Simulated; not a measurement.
At XXII, 64 electrons, occupied as [Kr] 4d10 4f14 5s2 5p2 (the NIST ground configuration).

All-electron calculation, scalar-relativistic Kohn-Sham, BLYP, spin-unpolarised, spherical densities, finite nucleus; Fermi nuclear charge, rms radius 5.5391 fm. Program: a radial shooting solver on a logarithmic mesh with Libxc functionals.

Energy parts (hartree):
part                       energy
total                 -22693.3281
kinetic                25929.6936
electron-nucleus      -55663.3860
Hartree                 7433.7436
exchange-correlation    -393.3794

Orbitals (lengths in bohr, moments of r in powers of bohr; r(max) is where P^2 peaks):
1s: occ. 2; eigenvalue (hartree) -3541.844; r(max) 0.009302; <r^4> 2.954e-07
2s: occ. 2; eigenvalue (hartree) -657.3824; r(max) 0.05433; <r^4> 0.00004193
2p: occ. 6; eigenvalue (hartree) -562.1747; r(max) 0.04554; <r^4> 0.00003564
3s: occ. 2; eigenvalue (hartree) -174.0393; r(max) 0.1532; <r^4> 0.001491
3p: occ. 6; eigenvalue (hartree) -147.0026; r(max) 0.1540; <r^4> 0.001690
3d: occ. 10; eigenvalue (hartree) -120.6730; r(max) 0.1255; <r^4> 0.001295
4s: occ. 2; eigenvalue (hartree) -54.45856; r(max) 0.3426; <r^4> 0.03114
4p: occ. 6; eigenvalue (hartree) -45.54799; r(max) 0.3624; <r^4> 0.04155
4d: occ. 10; eigenvalue (hartree) -35.62214; r(max) 0.3663; <r^4> 0.05264
4f: occ. 14; eigenvalue (hartree) -24.75567; r(max) 0.3234; <r^4> 0.06440
5s: occ. 2; eigenvalue (hartree) -23.14711; r(max) 0.7073; <r^4> 0.4781
5p: occ. 2; eigenvalue (hartree) -20.13685; r(max) 0.7685; <r^4> 0.6727

The highest occupied level is 5p at -547.95 eV. For comparison, the ionisation energy in NIST's Atomic Spectra Database is 600 eV (theoretical). In exact Kohn-Sham theory the highest level is minus the ionisation energy, but local and semilocal functionals leave it too shallow, through self-interaction and a potential that decays too fast; potentials with the right tail come closer. The electron density at the nucleus is 3.81e+06 e/bohr^3 (large components only).

Beside tabulated values, note that spin-unpolarised runs miss the spin-polarisation part of the exchange energy of open shells, and scalar-relativistic runs lack spin-orbit coupling.

The run behind this needed 0.18 s of wall time on one thread of Arm Neoverse N1. The host was shared with other jobs.
